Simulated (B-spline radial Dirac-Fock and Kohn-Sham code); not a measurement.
# Diagram lines of Ds¹⁸⁺

System: Ds¹⁸⁺, configuration 1s2 2s2 2p6 3s2 3p6 3d10 4s2 4p6 4d10 4f14 5s2 5p6 5d10 5f6 6s2 6p6 (tabulated as the ground configuration, which this calculation does not bear out).

The run's input, task.json:

```json
{"items": [{
  "Z": 110,
  "q": 18,
  "cfg": [[1, 0, 2], [2, 0, 2], [2, 1, 6], [3, 0, 2], [3, 1, 6], [3, 2, 10], [4, 0, 2], [4, 1, 6], [4, 2, 10], [4, 3, 14], [5, 0, 2], [5, 1, 6], [5, 2, 10], [5, 3, 6], [6, 0, 2], [6, 1, 6]],
  "A": 282,
  "rrms": 6.0522,
  "do": ["binding"]
}]}
```

Run with: `python xray_run.py task.json out`

The computed values come from a radial atomic solver: ΔSCF Dirac-Fock with Breit, self-energy and vacuum polarisation, finite nucleus, configuration average. A line energy is the difference of two single-hole energies; the list is a selection of electric-dipole transitions between resolved j subshells. The model has no electron correlation.

```csv
line,energy (eV),wavelength (Å)
Kβ2',179760.5,0.068972
Kβ2'',179091.6,0.069229
Kβ1,174623.6,0.071001
Kβ3,172283.0,0.071965
Kα1,155588.5,0.079687
Kα2,145935.2,0.084958
Lγ4,36416.0,0.34047
Lγ6,35506.1,0.34919
Lγ3,34901.4,0.35524
Lγ2,34232.5,0.36218
Lγ1,34200.1,0.36253
Lγ5,32913.5,0.37670
```
